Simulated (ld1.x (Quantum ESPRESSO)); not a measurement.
Logarithmic derivatives: tin (Sn), ultrasoft

ld1.x (Quantum ESPRESSO) 7.5 input, shortened:

```
&input
   title='Sn', zed=50., rel=1, dft='PBE', iswitch=3,
   config='[Kr] 4d10 5s2 5p1.75'
 /
 &inputp
   pseudotype=3, tm=.true., lloc=-1, rcloc=1.00,
   nlcc=.false.,
   which_augfun='PSQ', rmatch_augfun_nc=.true.
 /
6
5S  1  0   2.00   0.00  1.60  2.20  0.0
5S  1  0   0.00   3.45  1.60  2.20  0.0
4P  2  1   6.00   0.00  1.30  1.55  0.0
5P  3  1   1.75   0.00  1.30  1.55  0.0
4D  3  2  10.00   0.00  0.85  1.00  0.0
4D  3  2   0.00  -1.65  0.85  1.00  0.0
 &test
   configts(1)='4p6 4d10 5s2 5p1.75'
 /
```

The phase is arctan(r·u′/u) with u = r·R(r), unwrapped; energies in Ry, scanned from -9 to 5 Ry. A pole is an energy at which the radial function vanishes at the test radius. The pseudo phase is shifted by a multiple of π to meet the all-electron one at the reference energy, and phase errors are pseudo minus all-electron; the curves can meet again beyond the range given. Levels narrower than the energy grid can be missing from the lists of poles.

| channel | radius (bohr) | reference energy (Ry) | poles, all-electron | poles, pseudo | unbroken range about the reference energy with phases within 0.05 rad | phase error 1 Ry above the reference energy (rad) |
| --- | --- | --- | --- | --- | --- | --- |
| s | 2.38 | -0.90 | 1.21 | 1.21 | the whole range | -0.000 |
| p | 2.38 | -0.38 | -6.70, 2.68 | -6.70, 2.56 | below 4.7 | -0.004 |
| d | 2.38 | -2.03 | -1.90 | -1.90 | the whole range | -0.000 |

The ghost test of this file was not conclusive. Its overlap operator is not positive definite in a basis up to 400 Ry (lowest eigenvalue s -0.16, p -0.22), so the file is unfit for use: the generalised eigenproblem breaks down once the basis is large enough, and its test numbers describe a broken file.

Phases in the d channel:

```csv
E (Ry),all-electron,pseudo
-9.00,1.428,1.428
-8.52,1.424,1.424
-8.04,1.420,1.420
-7.56,1.415,1.415
-7.08,1.409,1.409
-6.60,1.403,1.403
-6.12,1.396,1.396
-5.64,1.387,1.387
-5.16,1.378,1.378
-4.68,1.366,1.366
-4.20,1.352,1.352
-3.72,1.333,1.333
-3.24,1.304,1.304
-2.76,1.246,1.246
-2.28,0.922,0.922
-1.80,-1.648,-1.648
-1.32,-1.784,-1.784
-0.84,-1.850,-1.850
-0.36,-1.916,-1.916
0.12,-2.005,-2.005
0.60,-2.149,-2.151
1.08,-2.434,-2.438
1.56,-3.052,-3.065
2.04,-3.826,-3.838
2.52,-4.237,-4.243
3.00,-4.428,-4.433
3.48,-4.534,-4.537
3.96,-4.602,-4.605
4.44,-4.650,-4.653
4.92,-4.688,-4.691
```

Time and hardware: the calculation behind this needed 2.4 s of wall time on one thread (processor not recorded).
